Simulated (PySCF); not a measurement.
Isomers of CH5O2Si2 (doublet state), one GFN2-xTB conformer each. Single-point energies are computed at B3LYP/pcH-1 (PySCF, gas phase, no added dispersion term), electronic only. GFN2-xTB treats the open shell by occupation alone, and not every SCF solution was tested for stability.

Question: Rank them by B3LYP/pcH-1 energy, lowest first (kcal/mol).
A. `[O:1]=[CH:2][SiH:3][O:4][SiH3:5]` (doublet state) with O1–C2–Si3–O4 -178°
B. `[O:1]=[CH:2][SiH2:3][O:4][SiH2:5]` (doublet state) with O1–C2–Si3–O4 177°, C2–Si3–O4–Si5 -167°, Si3–O4–Si5–H 119° and -10°
C. `[O:1]=[C:2][SiH2:3][O:4][SiH3:5]` (doublet state) with O1–C2–Si3–O4 -134°, C2–Si3–O4–Si5 -74°

Answer: C (0.0), B (12.0), A (12.4).

Neighbours under 5.0 kcal/mol apart (O=C[SiH2]O[SiH2] and O=C[SiH]O[SiH3]) can change places with a better method, another conformer or zero-point energy. GFN2-xTB itself gives, in the same order: 0.0, 12.5, 1.2. Both levels put the same isomer lowest; measured from each level's own lowest isomer, the values differ by up to 11.2 kcal/mol (O=C[SiH]O[SiH3]: 1.2 against 12.4).

Run times: 3 timed runs behind this (inputs of 10 atoms) took 28 to 40 s of wall time each, on one thread of various Arm Neoverse and Intel Xeon processors. The hosts were shared with other jobs.
